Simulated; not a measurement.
Np3+, configuration [Rn] 5f2 6f2 (not the ground configuration).

Calculated with a radial shooting solver on a logarithmic mesh with Libxc functionals: Dirac Kohn-Sham, PBE, spin-unpolarised, spherical densities, point nucleus; open shells are shared between the two j in proportion to 2j + 1.

Energy parts (eV):
| part | energy |
|---|---|
| total | -785764.75 |
| kinetic | 970407.11 |
| electron-nucleus | -2031619.68 |
| Hartree | 288693.27 |
| exchange-correlation | -13245.44 |

Orbitals (lengths in bohr, moments of r in powers of bohr; r(max) is where P^2 peaks):
orbital      occ.  eigenvalue (eV)    r(max)      <r^2>  small-component weight
1s1/2           2        -118980.9  0.007950  0.0002534                1.31e-01
2s1/2           2        -22346.28   0.04771   0.003728                3.09e-02
2p1/2           2        -21549.65   0.03397   0.002565                3.10e-02
2p3/2           4        -17507.62   0.04304   0.003729                2.61e-02
3s1/2           2        -5693.581    0.1348    0.02413                1.06e-02
3p1/2           2        -5332.964    0.1247    0.02167                1.06e-02
3p3/2           4        -4398.889    0.1427    0.02778                9.13e-03
3d3/2           4        -3833.158    0.1097    0.02082                9.02e-03
3d5/2           6        -3644.939    0.1144    0.02244                8.66e-03
4s1/2           2        -1492.721    0.2998     0.1117                3.87e-03
4p1/2           2        -1330.001    0.2957     0.1113                3.77e-03
4p3/2           4        -1085.085    0.3305     0.1386                3.21e-03
4d3/2           4        -827.5637    0.3181     0.1376                3.00e-03
4d5/2           6        -782.7017    0.3280     0.1463                2.86e-03
4f5/2           6        -444.1987    0.2783     0.1391                2.52e-03
4f7/2           8        -432.3931    0.2827     0.1433                2.47e-03
5s1/2           2        -366.6691    0.6213     0.4759                1.26e-03
5p1/2           2        -302.9913    0.6387     0.5158                1.16e-03
5p3/2           4        -243.9792    0.7102     0.6407                9.73e-04
5d3/2           4        -150.7349    0.7644     0.8005                7.83e-04
5d5/2           6        -141.8540    0.7874     0.8521                7.42e-04
5f5/2    0.857143         -43.0337    0.9799      1.744                3.89e-04
5f7/2     1.14286         -41.8427    0.9966      1.809                3.77e-04
6s1/2           2         -87.0855     1.300      2.156                3.34e-04
6p1/2           2         -67.3937     1.403      2.593                2.79e-04
6p3/2           4         -56.0541     1.572      3.257                2.25e-04
6d3/2           0         -31.7245     1.938      5.406                1.39e-04
6d5/2           0         -30.4920     2.000      5.760                1.31e-04
6f5/2    0.857143         -12.9087     3.740      18.92                4.32e-05
6f7/2     1.14286         -12.8114     3.780      19.26                4.28e-05
7s1/2           0         -28.0178     2.794      9.911                8.41e-05

The highest occupied level is 6f7/2 at -12.811 eV. The configuration is held as typed, so some empty levels lie below it. Summed over all electrons, <r^2> = 82.04 bohr^2, which gives a Langevin (diamagnetic) susceptibility term of -65 x 10^-6 cm^3/mol.

Run time: the calculation behind this took 0.27 s (wall time) on one thread (processor not recorded).
